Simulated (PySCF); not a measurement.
**At(CH3)2(OH) at several levels of theory**

Computed with PySCF 2.14.0 (density fitting, no spin-orbit coupling) at the geometry relaxed with r2SCAN:

```xyz
11
At(CH3)2(OH) (singlet)
At   -0.2712   -0.4697   -0.5946
C     1.9967    0.2588   -0.7225
H     2.0925    0.8776   -1.6233
H     2.2200    0.8113    0.1975
H     2.5914   -0.6603   -0.7992
C    -0.7745    1.8585   -0.7225
H    -0.2865    2.2509   -1.6233
H    -1.8678    1.9138   -0.7992
H    -0.4077    2.3282    0.1975
O    -1.4138   -2.4491   -0.4945
H    -1.5520   -2.6885    0.4358
```

| level | basis | state | HOMO (eV) | gap (eV) | charge on At1 (e) | dipole about the centre of mass (D) | largest force component (eV/Å) |
| --- | --- | --- | --- | --- | --- | --- | --- |
| r2SCAN | At def2-SVP with ECP60, C def2-SVP, H def2-SVP, O def2-SVP | singlet | -5.03 | 2.44 | 0.56 | 3.65 | 0.05 |
| r2SCAN | At def2-TZVP with ECP60, C def2-TZVP, H def2-TZVP, O def2-TZVP | singlet | -5.30 | 2.51 | 0.56 | 4.26 | 0.34 |

Charges are Mulliken's, which hang on the basis. The relaxation used the grid (50, 194), these runs (75, 302) or, all-electron (x2c bases, spin-free X2C Hamiltonian), (99, 590).

**Question.** Order these levels, in the first row's basis, by the HOMO–LUMO gap they give here, smallest first.
A. PBE0
B. B3LYP
C. M06-L
D. BLYP

**Answer.** D (2.23 eV), C (2.49 eV), B (3.52 eV), A (3.90 eV).

**Question.** And their other results?

**Answer.** 
```
level    state  HOMO (eV)  gap (eV)  charge on At1 (e)  dipole about the centre of mass (D)  largest force component (eV/Å)
 PBE0  singlet      -5.89      3.90               0.61                                 4.01                            0.28
B3LYP  singlet      -5.66      3.52               0.59                                 3.84                            0.05
M06-L  singlet      -5.06      2.49               0.65                                 3.39                            0.16
 BLYP  singlet      -4.66      2.23               0.53                                 3.22                            0.58
```

In the first row's basis the gap widens with exact exchange: 2.2 to 2.5 eV for BLYP, r2SCAN, M06-L (none); 3.5 to 3.9 eV for B3LYP, PBE0 (a fixed share).

No frequency check is given that shows the relaxed geometry to be a minimum.

Time and hardware: 6 timed runs behind this (inputs of 11 atoms) needed 5.3 to 42 s of wall time each (median 7.8 s), on 2 threads of Arm Neoverse V2. The hosts were shared, so the times are rough.
